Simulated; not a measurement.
**Pulling the pair apart**

The pair of F⁻ (SMILES [F-], atom 1) and CS$_{2}$ (SMILES S=C=S, atoms 2–4), both closed shells, in one local arrangement (a lower one may exist), relaxed at PBE0-D4/def2-TZVPD:

F1  (-0.010, -0.072, -1.369)
S2  (0.198, -1.467, 0.759)
C3  (0.000, 0.000, 0.007)
S4  (-0.188, 1.539, 0.603)
(Å)

CS$_{2}$ is shifted rigidly along the line between the mean atom positions of the two fragments (negative: closer). Counterpoise interaction energies in kJ/mol. Program: an electronic-structure code. Basis: def2-TZVPPD. Cores are frozen in the correlated methods.

```csv
shift (Å),MP2,HF,PBE-D4
-0.14,-227.2,-372.9,-247.5
-0.07,-259.6,-391.1,-280.8
0.00,-271.6,-389.1,-294.3
0.07,-270.9,-374.5,-295.6
0.17,-258.0,-342.5,-285.9
0.34,-219.8,-272.5,-253.5
0.69,-146.1,-162.5,-187.9
1.38,-52.4,-63.2,-102.0
```

(1) What does CCSD(T) give at these shifts? (An estimate is asked for; the value comes from the calculation.)

The T1 diagnostic stays at or below 0.030. The restricted Hartree–Fock reference is unstable towards an unrestricted one here.

## Answers

(1) Computed: -244.0, -275.8, -287.1, -285.5, -271.0, -229.6, -151.9, -58.5 kJ/mol. For zero shift, CCSD(T) at an estimated basis limit (MP2 extrapolated from triple and quadruple zeta, plus CCSD(T) − MP2 in triple zeta) gives -306.5 kJ/mol. These are counterpoise interaction energies, counted from the two frozen fragments.

For scale, one of the runs: CCSD(T)/def2-TZVPPD, 179 basis functions, launched by `dft run in.yaml --threads 2 --pin off --events-out ev --progress --plain --max-ram 5222MiB`. The run took 28 s on 2 CPU threads of an Intel Xeon Platinum 8259CL (shared host), with 1.2 GiB of host memory at its peak.
